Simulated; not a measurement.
The multiplicity was assumed; other spin states weren't computed. def2 core potentials replace the inner electrons of Zr.

B3LYP has the VWN-RPA correlation part, as in Gaussian. 

**H40O24Zr4 (charge +8) (charge 8, multiplicity 1)**

Method: the program with B3LYP-D3(BJ)/def2-SVP // PBE-D3(BJ)/def2-SVP.

The HOMO comes out as -30.56 eV, the LUMO comes out as -24.28 eV and the HOMO–LUMO gap is 6.28 eV. The vertical ionisation energy (Delta-SCF) comes out as 31.99 eV and the vertical electron affinity (Delta-SCF) comes out as 22.89 eV. The total energy is -2013.5457 Ha.

```xyz
68

Zr     1.8968     1.8842    -0.1090
Zr     1.8720    -1.8544    -0.1049
Zr    -1.8358     1.8905     0.1026
Zr    -1.8633    -1.8506     0.1072
O      0.0983     2.3311     1.0771
H      0.2334     2.6708     1.9866
O     -0.0363     1.7371    -1.1395
H     -0.0911     1.3152    -2.0207
O      0.0617    -2.2938     1.0824
H      0.1334    -2.5162     2.0358
O     -0.0616    -1.7745    -1.1348
H     -0.0600    -1.6673    -2.1086
O      1.7994     0.0145     1.0380
H      1.4288     0.0138     1.9436
O      2.2653     0.0169    -1.2130
H      2.5529     0.0969    -2.1467
O     -1.7063     0.0185     1.2365
H     -1.5434     0.0758     2.2008
O     -2.3514     0.0189    -0.9510
H     -2.6277     0.0378    -1.8929
O      2.7046     2.5640     1.9962
H      2.9393     3.4924     2.2443
H      3.1918     2.0207     2.6602
O      2.0195     4.1777    -0.1398
H      1.5953     4.8592     0.4339
H      2.5764     4.7102    -0.7608
O      4.1889     1.9892    -0.2168
H      4.7591     2.5761     0.3398
H      4.8341     1.5275    -0.8034
O      2.4582     2.5641    -2.2928
H      1.8798     3.0171    -2.9515
H      3.3719     2.7766    -2.6069
O      2.6640    -2.4632     2.0237
H      2.8060    -3.4047     2.2896
H      3.1247    -1.9462     2.7261
O      4.1362    -2.1737    -0.2344
H      4.7589    -2.3315     0.5169
H      4.6865    -2.3210    -1.0419
O      2.0624    -4.1599    -0.0977
H      1.3902    -4.8579     0.0799
H      2.9011    -4.6672    -0.2416
O      2.3398    -2.5774    -2.3008
H      2.2656    -3.5365    -2.5267
H      2.7918    -2.1932    -3.0897
O     -2.4285     2.4892     2.3059
H     -1.9974     2.9837     3.0435
H     -3.3731     2.4353     2.5907
O     -4.1368     2.0979     0.2166
H     -4.6318     2.9470     0.3405
H     -4.8464     1.4216     0.1177
O     -2.1364     4.1608     0.1193
H     -2.2345     4.7578     0.9007
H     -2.3343     4.7405    -0.6565
O     -2.5625     2.5642    -2.0298
H     -2.0847     2.9798    -2.7861
H     -3.5172     2.6984    -2.2490
O     -2.4904    -2.4489     2.3039
H     -2.5927    -3.3608     2.6716
H     -2.9493    -1.8896     2.9748
O     -2.0410    -4.1521     0.1425
H     -1.7698    -4.8360     0.8005
H     -2.6247    -4.6518    -0.4803
O     -4.1639    -2.0098     0.2146
H     -4.6295    -2.5476     0.9018
H     -4.8832    -1.7768    -0.4197
O     -2.5896    -2.5972    -2.0122
H     -2.0723    -3.1042    -2.6822
H     -3.5210    -2.7088    -2.3241
```
Charge +8, spin multiplicity 1.
